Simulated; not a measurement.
`[SiH3][SiH2]BC=S` + `O[SiH2]S` → `[SiH3][SiH2]O[SiH2]S` + `BC=S`  (cleavage of the Si–B bond)

Gas-phase electronic energies from the program, PBE0-D4/def2-TZVP geometries. CBS: MP2 limit from def2 TZ/QZ plus the TZ coupled-cluster correction, frozen cores. This one scheme is used for every species. DFT in def2-TZVPP. Each species was taken in one conformer, which may not be the lowest. Close contacts that the SMILES don't draw, and that count in the energies: S···B 2.18 Å in `[SiH3][SiH2]BC=S`; S···B 2.17 Å in `BC=S`.

Is it downhill or uphill in electronic energy at CCSD(T)/CBS, and by how much? (Best estimate.)

The calculation gave: Downhill: ΔE = -93.2 kJ/mol.

What do these levels give: B2PLYP, SCS-MP2/def2-TZVPP, CCSD/def2-TZVPP, CCSD(T)/def2-TZVPP, MP2/def2-QZVPP, SCS-MP2/def2-QZVPP? (Estimate.)

The calculation gave: B2PLYP -96.1, SCS-MP2/def2-TZVPP -102.4, CCSD/def2-TZVPP -98.5, CCSD(T)/def2-TZVPP -93.0, MP2/def2-QZVPP -95.9, SCS-MP2/def2-QZVPP -103.2 kJ/mol.

Largest T1 diagnostic among the species: 0.021, so the coupled-cluster value is less sure than usual.

In def2-TZVPP, CCSD(T) changes the Hartree–Fock value by +30.5 kJ/mol (the triples alone add +5.5 kJ/mol) and MP2 changes it by +28.5 kJ/mol. From PBE to PBE0 (25 % exact exchange), in def2-TZVPP and without D4, ΔE moves by −9.6 kJ/mol.

Wall-clock times of runs on species here (6 to 13 atoms): PBE0-D4/def2-TZVPP single point (4 runs), 0.75 to 6 s each on 2 to 4 threads; CCSD(T)/def2-QZVPP single point, 3.9 min on 2 threads. They ran on various AMD EPYC, Arm Neoverse and Intel Xeon processors. The hosts were shared, so the times are rough. The program was a development build.
